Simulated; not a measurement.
Calculated with an electronic-structure code (gas phase, PBE0-D4/def2-TZVP geometries, no zero-point term in ΔE). CCSD(T)/CBS is the MP2 limit (def2-TZVPP, def2-QZVPP) plus CCSD(T) − MP2 in def2-TZVPP, frozen cores. DFT in def2-TZVPP. B3LYP here is the variant with VWN-RPA as its local correlation; programs differ in this. Each species was taken in one conformer, which may not be the lowest.

`O=CSB[SiH3]` + `BOC` → `COB[SiH3]` + `BSC=O`  (redistribution)

`O=CSB[SiH3]`:

```xyz
10

O     2.393    0.015   -2.283
C     1.507    0.034   -1.492
S    -0.077    0.818   -1.838
B    -1.023    0.569   -0.368
Si   -0.602   -0.347    1.374
H     1.557   -0.417   -0.485
H    -2.115    1.046   -0.459
H    -1.611   -1.425    1.567
H    -0.779    0.657    2.460
H     0.750   -0.951    1.522
```

`BOC`:

Z-matrix (Å, degrees):
```
C
O 1 1.413
H 1 1.092 2 108.8
H 1 1.092 2 108.9 3 118.3
H 1 1.094 2 111.3 3 -120.8
B 2 1.339 1 122.3 3 121.0
H 6 1.196 2 116.9 1 180.0
H 6 1.204 2 120.2 1 0.0
```

`COB[SiH3]`:

```xyz
11

C    -0.942    0.123    1.907
O    -0.094   -0.286    0.849
B    -0.119    0.292   -0.360
Si    1.138   -0.378   -1.799
H    -0.323    0.435    2.750
H    -1.552   -0.728    2.215
H    -1.588    0.948    1.597
H    -0.895    1.198   -0.556
H     0.353   -0.860   -2.973
H     1.998    0.740   -2.285
H     2.024   -1.485   -1.345
```

`BSC=O`:

Z-matrix (Å, degrees):
```
B
S 1 1.767
H 1 1.189 2 117.6
H 1 1.194 2 119.6 3 -180.0
C 2 1.805 1 100.5 3 -180.0
O 5 1.187 2 123.0 1 180.0
H 5 1.106 2 112.2 1 -0.0
```

| level | ΔE (kcal/mol) | difference from CCSD(T)/CBS |
| --- | --- | --- |
| PBE-D4 | 0.8 | 0.0 |
| r2SCAN-D4 | 0.7 | -0.1 |
| B3LYP-D4 | 0.7 | -0.1 |
| ωB97X-V | 0.3 | -0.5 |
| ωB97M-V | 0.4 | -0.4 |
| PBE | 0.3 | -0.5 |
| r2SCAN | 0.6 | -0.2 |
| B3LYP | -0.2 | -1.0 |
| HF/def2-TZVPP | -0.5 | -1.3 |
| MP2/def2-TZVPP | 0.8 | 0.0 |
| CCSD/def2-TZVPP | 0.3 | -0.5 |
| CCSD(T)/def2-TZVPP | 0.5 | -0.3 |
| HF/def2-QZVPP | -0.4 | -1.2 |
| MP2/def2-QZVPP | 1.0 | 0.2 |
| SCS-MP2/def2-QZVPP | 0.6 | -0.2 |
| HF/CBS(def2) | -0.4 | -1.2 |
| CCSD(T)/CBS | 0.8 | 0 |

Largest T1 diagnostic among the species: 0.018.

In def2-TZVPP, CCSD(T) changes the Hartree–Fock value by +1.0 kcal/mol (the triples alone add +0.2 kcal/mol) and MP2 changes it by +1.3 kcal/mol. The D4 term adds +0.9 kcal/mol with B3LYP and +0.5 kcal/mol with PBE0; it sums over pairs of atoms, weighted by their polarisabilities, and B3LYP, whose exchange is more repulsive, gets the larger term.

CCSD(T)/CBS has its own doubt, a few kJ/mol and more with outer-core shells, so smaller differences from it don't rank the levels.

Wall-clock times of runs on species here (7 to 11 atoms): PBE-D4/def2-TZVPP single point (4 runs), 0.9 to 2.5 s each; B3LYP-D4/def2-TZVPP single point (4 runs), 1.2 to 4.3 s each; wB97X-V/def2-TZVPP single point (4 runs), 2.7 to 7 s each; B97M-V/def2-TZVPP single point (3 runs), 2.9 to 8.5 s each; PBE0-D4/def2-TZVP relaxation (4 runs), 6 to 28 s each; PBE0-D4/def2-TZVP vibrational analysis (3 runs), 28 s to 2 min each. They ran on 2 to 4 threads of various AMD EPYC, Arm Neoverse and Intel Xeon processors. The hosts were shared with other jobs. The program was a development build.
